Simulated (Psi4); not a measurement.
H3Ga, triplet, at the geometry of the source list (a higher spin typed on purpose: for a closed-shell molecule this is an excited state).

The Psi4 input:
```
memory 2 GB

molecule {
0 3
Ga    0.00000000    0.00000000   -0.00000000
H     0.67000000   -0.43680000    1.34750000
H    -0.31380000    1.51220000   -0.26500000
H    -0.35630000   -1.07550000   -1.08250000
}

set {
  basis def2-tzvp
  reference uhf
  stability_analysis check
  scf_type pk
}

energy('scf')
print_variables()
```

Question: Estimate the dipole moment that HF/def2-TZVP (Psi4) returns for this input.

Answer: 2.28 D

Question: Estimate the <S^2> that HF/def2-TZVP returns for this input.

Answer: 2.007

Question: Give the total energy at the level HF/def2-TZVP.

Answer: -52375.9430 eV

Question: Predict the number of basis functions from HF/def2-TZVP.

Answer: 66

These values belong to the state on which the SCF converged, which isn't shown to be the lowest.
